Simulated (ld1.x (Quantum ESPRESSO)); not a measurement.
# americium (Am): ultrasoft pseudisation with PBEsol, scalar-relativistic reference atom.

Am, ultrasoft, made with ld1.x (Quantum ESPRESSO) 7.5 (PBEsol, scalar-relativistic). Core [Xe] 4f14 5d10, reference 5f7 6s2 6p6 6d1 7s1 7p0. Waves: 6s (bound): rcut 2.10, rcutus 2.40 bohr; 7s (bound): rcut 2.10, rcutus 2.40 bohr; 6p (bound): rcut 2.95, rcutus 3.40 bohr; 7p (bound, empty): rcut 2.95, rcutus 3.40 bohr; 6d (bound): rcut 3.70, rcutus 4.65 bohr; 6d channel at 0.5 Ry: rcut 3.70, rcutus 4.65 bohr; 5f (bound): rcut 1.45, rcutus 1.85 bohr; 5f channel at 0.25 Ry: rcut 1.45, rcutus 1.85 bohr. Local part: all-electron potential smoothed inside 2.90 bohr (lloc = -2). Core correction: a·sin(br)/r model core inside 1.65 bohr. Augmentation charge: PSQ, radius 1.05 bohr.

All-electron outer shells of the reference configuration (PBEsol, scalar-relativistic, ld1.x):

```
shell  level (eV)  outermost node (bohr)  outermost maximum (bohr)
   5p     -232.30                   0.39                      0.67
   5d     -110.72                   0.41                      0.75
   6s      -50.43                   0.73                      1.26
   6p      -22.47                   0.83                      1.52
   7s       -3.77                   1.66                      3.43
   5f       -2.14                   0.41                      0.96
   6d       -1.02                   1.01                      2.48
   7p       -0.93                   2.16                      5.25
```

What the tests gave:

```
Cutoffs needed                            : 40 Ry and 70 Ry (the cutoffs (Ry, on a coarse ladder) from which the occupation-weighted sum of valence levels, in a spherical-Bessel basis at the reference potential, stays within 10 and 1 mRy of its value at 400 Ry)
Ghost test                                : no extra level below or beside the all-electron valence levels (s, p, d, f tested) (spherical-Bessel basis up to 400 Ry, 20 bohr box)
Configuration tests                       : test run stopped at test 4 of 7 (negative rho)
Lowest eigenvalue of the overlap operator : 0.08 (p channel)
Density cutoff estimated by the generator : 490 Ry
```

Generation and tests took about 3.5 s on one core of a shared server CPU.
